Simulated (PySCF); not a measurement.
A calculated (TPSSh, PySCF 2.14, ANO-RCC-VTZP, scalar relativity by spin-free X2C-1e) atom or ion has these occupied shells.

| shell | electrons | orbital energy (eV) | rms radius, mean of both spins (bohr) |
| --- | --- | --- | --- |
| 1s α | 1 | -121743.7 | 0.0148 |
| 1s β | 1 | -121743.7 | 0.0148 |
| 2s α | 1 | -22966.6 | 0.0599 |
| 2s β | 1 | -22966.6 | 0.0599 |
| 2p α | 3 | -19113.7 | 0.0567 |
| 2p β | 3 | -19113.7 | 0.0567 |
| 3s α | 1 | -5855.8 | 0.153 |
| 3s β | 1 | -5855.3 | 0.153 |
| 3p α | 3 | -4784.1 | 0.158 |
| 3p β | 3 | -4783.5 | 0.158 |
| 3d α | 5 | -3809.4 | 0.145 |
| 3d β | 5 | -3808.8 | 0.145 |
| 4s α | 1 | -1521.2 | 0.329 |
| 4s β | 1 | -1520.8 | 0.329 |
| 4p α | 3 | -1168.1 | 0.354 |
| 4p β | 3 | -1167.8 | 0.354 |
| 4d α | 5 | -800.79 | 0.371 |
| 4d β | 5 | -800.44 | 0.371 |
| 4f α | 7 | -426.37 | 0.368 |
| 4f β | 7 | -425.69 | 0.368 |
| 5s α | 1 | -346.70 | 0.679 |
| 5s β | 1 | -344.89 | 0.679 |
| 5p α | 3 | -236.09 | 0.762 |
| 5p β | 3 | -233.48 | 0.762 |
| 5d α | 5 | -116.11 | 0.901 |
| 5d β | 5 | -112.37 | 0.901 |
| 6s α | 1 | -58.585 | 1.51 |
| 6s β | 1 | -55.037 | 1.51 |
| 6p α | 3 | -31.886 | 1.87 |
| 6p β | 3 | -29.140 | 1.87 |
| 5f α | 6 | -11.040 | 1.53 |
| 7p α | 1 | -6.427 | 5.29 |

Task: Name the element and its charge.

Result: Pu⁺ (plutonium, charge +1), in [Rn] 5f6 7p1, one real determinant (an excited configuration).
